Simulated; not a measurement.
Valence configurations of the astatine ion At2+. Calculated with a radial shooting solver on a logarithmic mesh with Libxc functionals: non-relativistic Kohn-Sham, PBE, spin-polarised, spherical densities, point nucleus; open shells are filled with parallel spins first (spin-orbit coupling, left out, can overturn this in heavy ions); relativity is left out, which matters for an element this heavy. Order these by energy: [Xe] 4f13 5d10 6s1 6p5; [Xe] 4f14 5d10 6s1.5 6p3.5; [Xe] 4f13.5 5d10 6s2 6p3.5; [Xe] 4f13 5d10 6s2 6p4; [Xe] 4f14 5d10 6p5; [Hg] 6p3; [Xe] 4f14 5d8 6s2 6p5; [Xe] 4f14 5d9 6s2 6p4; [Xe] 4f12 5d10 6s2 6p5; [Xe] 4f14 5d10 6s1 6p4.

Answer. From the lowest, in eV above it: [Hg] 6p3 0.000; [Xe] 4f14 5d10 6s1.5 6p3.5 4.628; [Xe] 4f14 5d10 6s1 6p4 9.265; [Xe] 4f14 5d10 6p5 20.084; [Xe] 4f14 5d9 6s2 6p4 43.041; [Xe] 4f14 5d8 6s2 6p5 89.180; [Xe] 4f13.5 5d10 6s2 6p3.5 110.66; [Xe] 4f13 5d10 6s2 6p4 226.43; [Xe] 4f13 5d10 6s1 6p5 236.25; [Xe] 4f12 5d10 6s2 6p5 473.61. NIST lists [Hg] 6p3 as the ground configuration; this level of theory agrees among the configurations tried. The energies are those of spherical high-spin densities, not of single terms. Relativity is left out, which favours d and f over s occupation in heavy atoms.

Run times: 10 timed runs behind this took 0.25 to 0.31 s of wall time each (median 0.27 s), on one thread (processor not recorded).
